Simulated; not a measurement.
Molecule: C₅H₉O, charge -1, multiplicity 1. It need not be the lowest isomer of its formula. Whether it binds its extra electron was not tested at this geometry. 
Geometry from a B3LYP-D3(BJ)/def2-TZVP optimisation:
```xyz
15

C     -2.4452     0.1032    -0.6708
C     -1.1233    -0.5698    -0.4557
C     -0.1015     0.0389     0.2428
O     -0.1103     1.1962     0.7779
C      1.2083    -0.7550     0.4010
C      2.4061     0.0257    -0.1411
H     -2.4093     1.0868    -0.1945
H     -2.6965     0.2601    -1.7332
H     -3.2987    -0.4438    -0.2359
H     -0.9717    -1.5666    -0.8582
H      1.3620    -0.9317     1.4737
H      1.1351    -1.7323    -0.0880
H      3.3615    -0.4649     0.0800
H      2.4064     1.0226     0.3028
H      2.3273     0.1425    -1.2266
```
Charge -1, spin multiplicity 1.

Basis-set convergence of Hartree-Fock and CCSD correlation energies (hartree) with the program. Correlated levels leave the core frozen unless marked. No spin-orbit coupling. Non-relativistic. This anion needs diffuse functions, which these sets lack.

```tsv
basis	functions	E(HF)	E(corr, CCSD)
cc-pVDZ	129	-269.42633	-0.95536
cc-pVTZ	306	-269.50813	-1.14970
cc-pVQZ	600	(withheld)	(withheld)
```

Problem. What belongs in the gaps?

Solution. 
- cc-pVQZ, E(HF): -269.52886
- cc-pVQZ, E(corr, CCSD): -1.21090
